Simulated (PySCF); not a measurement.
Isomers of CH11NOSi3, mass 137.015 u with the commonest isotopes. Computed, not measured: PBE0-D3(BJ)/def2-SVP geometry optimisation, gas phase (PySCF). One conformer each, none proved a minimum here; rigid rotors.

Problem. Order these by rotational constant A, largest first.
A. `[NH2:1][SiH2:2][O:3][SiH2:4][CH2:5][SiH3:6]` with H–N1–Si2–O3 -73° and 73°, N1–Si2–O3–Si4 162°, Si2–O3–Si4–C5 -5°, O3–Si4–C5–Si6 54°
B. `[CH3:1][NH:2][Si@H:3]([SiH3:4])[O:5][SiH3:6]` with C1–N2–Si3–Si4 45°, N2–Si3–O5–Si6 -31°
C. `[CH3:1][Si@:2]([NH2:3])([SiH3:4])[O:5][SiH3:6]` with C1–Si2–N3–H -167° and 37°, C1–Si2–O5–Si6 -120°
D. `[CH3:1][NH:2][SiH2:3][SiH2:4][O:5][SiH3:6]` with C1–N2–Si3–Si4 152°, N2–Si3–Si4–O5 -44°, Si3–Si4–O5–Si6 14°

Solution. A (2931 MHz), C (2221 MHz), B (2150 MHz), D (1987 MHz).

Problem. Order these by rotational constant B, largest first.
A. `[NH2:1][SiH2:2][O:3][SiH2:4][CH2:5][SiH3:6]` with H–N1–Si2–O3 -73° and 73°, N1–Si2–O3–Si4 162°, Si2–O3–Si4–C5 -5°, O3–Si4–C5–Si6 54°
B. `[CH3:1][NH:2][Si@H:3]([SiH3:4])[O:5][SiH3:6]` with C1–N2–Si3–Si4 45°, N2–Si3–O5–Si6 -31°
C. `[CH3:1][SiH2:2][Si@@H:3]([NH2:4])[O:5][SiH3:6]` with C1–Si2–Si3–N4 -52°, Si2–Si3–N4–H -168° and 44°, Si2–Si3–O5–Si6 -54°
D. `[CH3:1][NH:2][SiH2:3][SiH2:4][O:5][SiH3:6]` with C1–N2–Si3–Si4 152°, N2–Si3–Si4–O5 -44°, Si3–Si4–O5–Si6 14°

Solution. D (1435 MHz), C (1219 MHz), B (1143 MHz), A (905.9 MHz).

Problem. Order these by radius of gyration √(Σ m r²/M), smallest first.
A. `[NH2:1][SiH2:2][O:3][SiH2:4][CH2:5][SiH3:6]` with H–N1–Si2–O3 -73° and 73°, N1–Si2–O3–Si4 162°, Si2–O3–Si4–C5 -5°, O3–Si4–C5–Si6 54°
B. `[CH3:1][NH:2][SiH2:3][SiH2:4][O:5][SiH3:6]` with C1–N2–Si3–Si4 152°, N2–Si3–Si4–O5 -44°, Si3–Si4–O5–Si6 14°
C. `[CH3:1][SiH2:2][Si@@H:3]([NH2:4])[O:5][SiH3:6]` with C1–Si2–Si3–N4 -52°, Si2–Si3–N4–H -168° and 44°, Si2–Si3–O5–Si6 -54°
D. `[CH3:1][NH:2][Si@H:3]([SiH3:4])[O:5][SiH3:6]` with C1–N2–Si3–Si4 45°, N2–Si3–O5–Si6 -31°

Solution. B (2.066 Å), C (2.088 Å), D (2.147 Å), A (2.277 Å).

```json
{"SMILES": "CN[SiH2][SiH2]O[SiH3]", "point group": "C1", "Ia (u·Å²)": "254.35", "Ib (u·Å²)": "352.15", "Ic (u·Å²)": "563.15", "κ": "-0.01", "μa (D)": "1.68", "μb (D)": "0.44", "μc (D)": "0.66"}
{"SMILES": "CN[Si@H]([SiH3])O[SiH3]", "point group": "C1", "Ia (u·Å²)": "235.02", "Ib (u·Å²)": "442.09", "Ic (u·Å²)": "585.85", "κ": "-0.56", "μa (D)": "0.24", "μb (D)": "2.01", "μc (D)": "0.28"}
{"SMILES": "C[SiH2][Si@@H](N)O[SiH3]", "point group": "C1", "Ia (u·Å²)": "250.19", "Ib (u·Å²)": "414.68", "Ic (u·Å²)": "530.02", "κ": "-0.50", "μa (D)": "0.04", "μb (D)": "0.13", "μc (D)": "2.04"}
{"SMILES": "N[SiH2]O[SiH2]C[SiH3]", "point group": "C1", "Ia (u·Å²)": "172.41", "Ib (u·Å²)": "557.86", "Ic (u·Å²)": "690.76", "κ": "-0.84", "μa (D)": "0.59", "μb (D)": "1.00", "μc (D)": "0.65"}
{"SMILES": "C[Si@](N)([SiH3])O[SiH3]", "point group": "C1", "Ia (u·Å²)": "227.53", "Ib (u·Å²)": "449.25", "Ic (u·Å²)": "520.33", "κ": "-0.75", "μa (D)": "0.41", "μb (D)": "1.48", "μc (D)": "1.29"}
```

Time and hardware: 5 timed runs behind this (PBE0-D3(BJ)/def2-SVP geometry optimisation; inputs of 17 atoms) needed 2.2 to 8.1 min of wall time each (median 3.4 min), on one thread of Arm Neoverse V1 (where recorded). Some hosts were shared with other jobs, which can slow a run.
